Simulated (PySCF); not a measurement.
Intended: H₈Ge₃, charge -1, doublet, geometry from GFN2-xTB (a state made from the parent by changing its charge; the spin is typed, not shown lowest) (in this run its highest filled SCF level lies above zero, so its values depend strongly on the basis, on diffuse functions most of all), SCAN/3-21G (PySCF).

The PySCF input:
```python
from pyscf import gto, scf, dft

mol = gto.M(
    atom='''
Ge    2.32137685    0.68821490   -0.17150127
Ge    0.12444571   -0.56525556    0.18453663
Ge   -2.43883140   -0.18974445    0.00512057
H     3.91269323    0.88255014   -0.10489752
H     2.19529399    1.20419717   -1.63786851
H     2.00076815    2.07034924    0.47139910
H     0.30638396   -1.08580251    1.70164838
H     0.43371014   -2.07106244   -0.33942239
H    -2.53135236    0.35212779   -1.45867386
H    -2.50480460    1.22742464    0.65743199
H    -4.03640936   -0.44266099    0.12939353
''',
    basis='3-21g',
    charge=-1,
    spin=1,
    verbose=4,
)

mf = dft.UKS(mol)
mf.xc = 'scan'
mf.max_cycle = 2
mf.kernel()
```

The log (banner, timings and long lists left out):

```

nuclear repulsion = 689.913650602509
number of shells = 46
number of NR pGTOs = 186
number of NR cGTOs = 82
basis = 3-21g
ecp = {}

******** <class 'pyscf.dft.uks.UKS'> ********
method = UKS
initial guess = minao
damping factor = 0
level_shift factor = 0
DIIS = <class 'pyscf.scf.diis.CDIIS'>
diis_start_cycle = 1
diis_space = 8
diis_damp = 0
SCF conv_tol = 1e-09
SCF conv_tol_grad = None
SCF max_cycles = 2
direct_scf = True
direct_scf_tol = 1e-13
number electrons alpha = 53  beta = 52
XC library pyscf.dft.libxc version 7.1.2
    S. Lehtola, C. Steigemann, M. J. T. Oliveira, and M. A. L. Marques,  SoftwareX 7, 1–5 (2018)
XC functionals = scan
    J. Sun, A. Ruzsinszky, and J. P. Perdew,  Phys. Rev. Lett. 115, 036402 (2015)
    J. Sun, A. Ruzsinszky, and J. P. Perdew,  Phys. Rev. Lett. 115, 036402 (2015)
radial grids:
    Treutler-Ahlrichs [JCP 102, 346 (1995); DOI:10.1063/1.469408] (M4) radial grids

becke partition: Becke, JCP 88, 2547 (1988); DOI:10.1063/1.454033
pruning grids: <function nwchem_prune>
grids dens level: 3
symmetrized grids: False
atomic radii adjust function: <function treutler_atomic_radii_adjust>
small_rho_cutoff = 0
Set gradient conv threshold to 3.16228e-05
tot grids = 140384
init E= -6200.25752417047

cycle= 1 E= -6206.0288981017  delta_E= -5.77  |g|= 0.182  |ddm|= 2.24
cycle= 2 E= -6206.03755351275  delta_E= -0.00866  |g|= 0.154  |ddm|= 0.805
SCF not converged.
SCF energy = -6206.03755351275 after 2 cycles  <S^2> = 0.75508305  2S+1 = 2.0050766
```

Task: Find the mistake and give the fix.

Result: max_cycle is too small for the SCF. The run doesn't converge: `SCF not converged.`. Mend: leave the default of 50.
```diff
 mf.xc = 'scan'
-mf.max_cycle = 2
 mf.kernel()
```
The mended run converges to -6206.06141 Eh.
